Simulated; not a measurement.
Values are calculated unless marked as measured or tabulated.
Problem. Species: the bohrium ion Bh3+. Configuration: [Rn] 5f13 6d4 7s1 (not the ground configuration). Level of theory: Dirac Kohn-Sham, PBE, spin-unpolarised, spherical densities, finite nucleus; open shells fill j = l - 1/2 first; Fermi nuclear charge, rms radius 5.97 fm (estimated from 0.836 A^(1/3) + 0.57 fm) (a radial shooting solver on a logarithmic mesh with Libxc functionals). Some entries of the table are withheld. Estimate them.

orbital,occ.,eigenvalue (eV),<1/r> (bohr^-1)
1s1/2,2,-169284.2,166.1
2s1/2,2,(1),43.79
2p1/2,2,(2),44.11
2p3/2,4,(3),27.22
3s1/2,2,-8925.040,15.53
3p1/2,2,-8472.869,(4)
3p3/2,4,-6465.799,(5)
3d3/2,4,-5756.752,10.92
3d5/2,6,-5394.477,10.19
4s1/2,2,-2502.978,6.638
4p1/2,2,-2285.675,6.548
4p3/2,4,-1724.570,5.015
4d3/2,4,-1384.702,4.846
4d5/2,6,-1289.817,4.585
4f5/2,6,-842.6412,4.363
4f7/2,8,-815.2856,4.265
5s1/2,2,-641.4248,3.049
5p1/2,2,-547.1678,2.943
5p3/2,4,-392.6590,2.349
5d3/2,4,-254.9306,2.140
5d5/2,6,-232.4465,2.033
6s1/2,2,-131.1315,1.322
6p1/2,2,-99.4647,1.208
5f5/2,6,-74.0278,1.619
6p3/2,4,-70.2998,0.9570
5f7/2,7,-69.8074,1.576
6d3/2,4,-34.7560,0.7178
7s1/2,1,-32.5454,0.5288
6d5/2,0,-32.3676,0.6767

Solution. 
(1) 2s1/2 eigenvalue (eV): -33670.76
(2) 2p1/2 eigenvalue (eV): -32730.46
(3) 2p3/2 eigenvalue (eV): -24340.21
(4) 3p1/2 <1/r> (bohr^-1): 15.52
(5) 3p3/2 <1/r> (bohr^-1): 11.02

Timing: the run behind this took 0.32 s on one thread (processor not recorded).
